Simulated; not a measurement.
Z-matrix (Å, degrees):
```
C
C 1 1.516
B 1 1.559 2 117.1
H 1 1.099 2 109.0 3 -123.5
H 1 1.099 2 109.0 3 123.5
F 2 1.362 1 108.2 3 58.0
N 2 1.421 1 118.8 3 180.0
F 2 1.362 1 108.2 3 -58.0
H 3 1.197 1 118.3 2 -180.0
H 3 1.193 1 122.3 2 0.0
H 7 1.011 2 110.7 1 60.5
H 7 1.011 2 110.6 1 -60.7
```

The species carries charge 0 and has multiplicity 1.

Problem. List the PBE/def2-TZVPP orbital energies in eV. (Estimate.)

Solution. Computed: Occupied: -660.10, -660.10, -380.65, -273.79, -269.08, -177.39, -31.37, -29.75, -22.77, -18.82, -15.88, -13.98, -13.37, -12.84, -11.95, -11.72, -10.69, -9.88, -9.40, -9.08, -8.82, -8.52, -7.92, -6.35. Lowest empty: -2.60, -0.13, 0.98, 1.01, 1.89, 2.39, 2.47, 2.59.
